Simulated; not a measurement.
Minus the highest occupied eigenvalue as an estimate of the ionisation energy, La to La19+. The LB94 potential has the -1/r tail that LDA and GGA lack but no energy functional. Calculated with a radial shooting solver on a logarithmic mesh with Libxc functionals: scalar-relativistic Kohn-Sham, LB94 model potential, spin-polarised, spherical densities, finite nucleus; open shells are filled with parallel spins first (spin-orbit coupling, left out, can overturn this in heavy ions); Fermi nuclear charge, rms radius 4.855 fm.

species,configuration,HOMO,-e(HOMO) (eV),<r> (bohr),"IE, NIST (eV)",kind
La,[Xe] 5d1 6s2,6s down,6.295,4.18,5.577,exp.
La+,[Xe] 5d2,5d up,11.889,2.77,11.185,exp.
La2+,[Xe] 5d1,5d up,20.276,2.53,19.177,exp.
La3+,[Xe],5p,51.278,1.75,50.0,semi-emp.
La4+,[Kr] 4d10 5s2 5p5,5p down,63.900,1.70,62,semi-emp.
La5+,[Kr] 4d10 5s2 5p4,5p down,77.201,1.65,74,theory
La6+,[Kr] 4d10 5s2 5p3,5p up,91.600,1.62,88,theory
La7+,[Kr] 4d10 5s2 5p2,5p up,105.80,1.58,105,theory
La8+,[Kr] 4d10 5s2 5p1,5p up,120.56,1.54,119,theory
La9+,[Kr] 4d10 5s2,5s,157.32,1.38,151,semi-emp.
La10+,[Kr] 4d10 5s1,5s up,174.49,1.35,168.8,semi-emp.
La11+,[Kr] 4d10,4d,276.93,0.749,275,theory
La12+,[Kr] 4d9,4d down,305.65,0.737,303,theory
La13+,[Kr] 4d8,4d down,335.12,0.725,332,theory
La14+,[Kr] 4d7,4d down,365.31,0.713,364,theory
La15+,[Kr] 4d6,4d down,396.25,0.702,393,theory
La16+,[Kr] 4d5,4d up,432.04,0.693,431,theory
La17+,[Kr] 4d4,4d up,464.43,0.683,464,theory
La18+,[Kr] 4d3,4d up,497.50,0.673,498,theory
La19+,[Kr] 4d2,4d up,531.24,0.663,533,theory

Reference values: NIST Atomic Spectra Database (exp. = measured, semi-emp. = semi-empirical, theory = theoretical value adopted there). Open shells are spherical and high-spin; term and fine-structure splittings are not resolved. Spin-orbit splitting is averaged out at the scalar-relativistic level.

Run times: 20 timed runs behind this took 0.14 to 3.7 s of wall time each (median 0.15 s), on one thread (processor not recorded).
